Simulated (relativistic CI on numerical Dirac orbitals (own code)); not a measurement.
**Sensitivity of the levels of Np LVII to α**

Method of calculation: Dirac-Coulomb-Breit CI, KLI orbitals optimised for each configuration, derivatives by finite differences, unscaled Slater integrals, QED left out (own radial code, finite nucleus).

Configuration list (outside the closed core [Ar] 3d10): 4s²4p⁶4d, 4s²4p⁶4f, 4s²4p⁵4d², 4s²4p⁵4d4f, 4s4p⁶4d², 4s4p⁶4d4f. Double excitations out of closed p, d and f shells are left out; levels of such configurations are missing from the list, as are those of other unlisted configurations, and high levels can miss mixing partners.

With x = (α/α₀)² − 1 an excitation energy changes as ω = ω₀ + qx; K = 2q/ω₀ is the relative enhancement. Terms are leading LS components, so labels can repeat.

Lowest level 4s²4p⁶4d ²D3/2.

```tsv
Level	ω₀ (cm⁻¹)	q (cm⁻¹)
4s²4p⁶4d ²D5/2	516799	534900
4s²4p⁵4d² ⁴D°3/2	1810495	129100
4s²4p⁵4d² ⁴D°1/2	1828679	149800
4s²4p⁵4d² ⁴F°5/2	1852558	134800
4s²4p⁵4d² ²G°7/2	1865683	126900
4s²4p⁵4d² ²P°3/2	1964421	142100
4s²4p⁵4d² ⁴D°5/2	2292741	659300
4s²4p⁵4d² ⁴G°9/2	2326274	659400
4s²4p⁵4d² ⁴F°7/2	2336554	665100
4s²4p⁵4d² ⁴D°3/2	2361019	668600
4s²4p⁵4d² ⁴P°5/2	2365637	665700
4s²4p⁵4d² ²H°11/2	2377725	660700
4s²4p⁵4d² ²G°7/2	2385283	659300
```

At this charge energies of transitions that change n are usually good to better than 1 %, and those within a shell (Δn = 0) to a few per cent.

Task: Which transition from the lowest level has the largest |K|?

Result: 4s²4p⁶4d ²D5/2 at 516799 cm⁻¹, K = 2.07.
